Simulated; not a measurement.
`C[SiH](N)[AlH][Cl]` + H₂S → `C[SiH](N)S` + `[AlH2][Cl]`  (cleavage of the Si–Al bond)

Computed with an electronic-structure code on PBE0-D4/def2-TZVP structures; ΔE is electronic, products minus reactants. CBS: MP2 limit from def2 TZ/QZ plus the TZ coupled-cluster correction, frozen cores. This one scheme is used for every species. DFT in def2-TZVPP. B3LYP here is the variant with VWN-RPA as its local correlation; programs differ in this. Each species was taken in one conformer, which may not be the lowest.

`C[SiH](N)[AlH][Cl]`:

Z-matrix (Å, degrees):
```
C
Si 1 1.873
H 1 1.093 2 110.3
H 1 1.092 2 111.4 3 -120.5
H 1 1.094 2 110.6 3 119.2
N 2 1.733 1 108.7 3 179.0
Al 2 2.455 1 112.3 3 60.0
H 2 1.504 1 106.2 3 -57.9
H 6 1.008 2 119.5 1 -164.6
H 6 1.009 2 119.2 1 55.4
Cl 7 2.112 2 116.7 1 -37.0
H 7 1.587 2 128.1 1 143.2
```

H₂S:

```xyz
3

S     0.534   -0.173    0.262
H     0.162    0.101   -0.997
H    -0.697    0.072    0.736
```

`C[SiH](N)S`:

```xyz
11

C    -0.151   -0.190    1.474
Si   -0.074    0.306   -0.318
N    -0.397   -1.085   -1.259
S     1.865    0.973   -0.949
H     0.082    0.664    2.113
H    -1.151   -0.545    1.739
H     0.569   -0.983    1.687
H    -0.981    1.471   -0.539
H    -0.994   -1.819   -0.918
H    -0.350   -1.067   -2.264
H     1.583    2.273   -0.765
```

`[AlH2][Cl]`:

```xyz
4

Al    0.051    0.142   -0.055
Cl   -0.612   -1.716    0.658
H     0.633    0.195   -1.517
H    -0.071    1.379    0.914
```

```tsv
level	ΔE (kJ/mol)	difference from CCSD(T)/CBS
PBE-D4	-62.8	13.0
r2SCAN-D4	-75.7	0.1
PBE0-D4	-67.7	8.1
B3LYP-D4	-72.7	3.1
ωB97X-V	-74.6	1.2
ωB97M-V	-81.0	-5.2
B2PLYP	-76.5	-0.7
PBE	-62.6	13.2
r2SCAN	-76.0	-0.2
PBE0	-67.9	7.9
B3LYP	-72.1	3.7
HF/def2-TZVPP	-83.6	-7.8
MP2/def2-TZVPP	-82.7	-6.9
SCS-MP2/def2-TZVPP	-80.3	-4.5
CCSD/def2-TZVPP	-72.7	3.1
CCSD(T)/def2-TZVPP	-72.1	3.7
HF/def2-QZVPP	-84.2	-8.4
MP2/def2-QZVPP	-85.0	-9.2
SCS-MP2/def2-QZVPP	-82.7	-6.9
HF/CBS(def2)	-84.3	-8.5
MP2/CBS(def2)	-86.4	-10.6
CCSD/CBS(def2)	-76.4	-0.6
CCSD(T)/CBS	-75.8	0
```

Largest T1 diagnostic among the species: 0.010.

From PBE to PBE0 (25 % exact exchange), in def2-TZVPP and without D4, ΔE moves by −5.3 kJ/mol.

CCSD(T)/CBS has its own doubt, a few kJ/mol and more with outer-core shells, so smaller differences from it don't rank the levels.

Wall times of runs on species here (3 to 12 atoms): B97M-V/def2-TZVPP single point (2 runs), 0.55 to 1.6 s each; PBE0-D4/def2-TZVPP single point (4 runs), 0.25 to 4.2 s each; r2SCAN-D4/def2-TZVPP single point (4 runs), 0.45 to 6 s each; wB97M-V/def2-TZVPP single point (4 runs), 0.7 to 15 s each; PBE0-D4/def2-TZVP relaxation (4 runs), 0.6 to 66 s each; CCSD(T)/def2-TZVPP single point (4 runs), 0.3 s to 3.2 min each. They ran on 2 to 4 threads of Arm Neoverse V1 or Arm Neoverse V2 (where recorded). Some hosts were shared with other jobs. The program was a development build.
